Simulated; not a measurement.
Ligand exchange: KF + SiH(CH3)(OH)(SiH3) → KOH + SiH(CH3)(SiH3)F

Gas-phase species: KF, singlet; SiH(CH3)(OH)(SiH3), singlet; KOH `[OH][K]`, singlet; SiH(CH3)(SiH3)F, singlet. The partners trade F for OH: K–F and Si–OH bonds give way to K–OH and Si–F.

Shapes, held fixed at every level: PBE0-D4/def2-TZVP. Flexible molecules stand in one conformer, not always the lowest. Programs: an electronic-structure code. The zero-point and thermal change to 298 K, harmonic and unscaled (PBE0-D4/def2-TZVP), is -1.0 kJ/mol.

Q: Estimate ΔH(298 K) of this reaction.

A: The highest level, CCSD(T)/def2-TZVPP, gives ΔH(298 K) = +26.6 kJ/mol; the levels span +26.6 to +34.3. The column of differences is taken from that level and isn't an error. No measured value is set beside it here. Outer-core shells of K are correlated, in sets that cover them unevenly. Sets without diffuse functions underbind ionic bonds of s-block metals.

| level | kind | ΔH(298 K) (kJ/mol) | less CCSD(T)/def2-TZVPP |
| --- | --- | --- | --- |
| HF/def2-SVP | Hartree–Fock | +34.3 | +7.7 |
| SPW92/def2-TZVPP | LDA | +31.4 | +4.8 |
| r2SCAN-D4/def2-TZVPP | meta-GGA | +29.6 | +3.0 |
| BHLYP-D4/def2-TZVPP | global hybrid | +32.2 | +5.6 |
| wB97M-V/def2-TZVPP | range-separated hybrid | +29.0 | +2.4 |
| MP2/def2-SVP | perturbation theory | +28.3 | +1.7 |
| CCSD(T)/def2-TZVPP | coupled cluster or CI | +26.6 | 0.0 |

Time and hardware: 28 timed runs behind this (inputs of 2 to 12 atoms) took 0.25 s to 2.4 min of wall time each (median 2.5 s), on 2 to 4 threads of Intel Xeon Platinum 8488C (where recorded). Some hosts were shared with other jobs. The program was a development build.
